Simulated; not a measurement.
The gradient vanishes at this geometry of GeH2(OH)2.

```xyz
7

Ge    -0.3596    -0.3596     0.0000
O      1.3462    -0.6123     0.5176
H      1.5603    -0.0630     1.2906
O     -0.6123     1.3462    -0.5176
H     -0.0630     1.5603    -1.2906
H     -1.3537    -0.5180     1.1716
H     -0.5180    -1.3537    -1.1716
```
Charge 0, spin multiplicity 1.

Question: Minimum or saddle, according to PBE/def2-TZVP, restricted?

Answer: Minimum. Vibrational wavenumbers (cm⁻¹): 201, 247, 310, 519, 641, 668, 673, 766, 822, 921, 935, 2097, 2114, 3725, 3726.
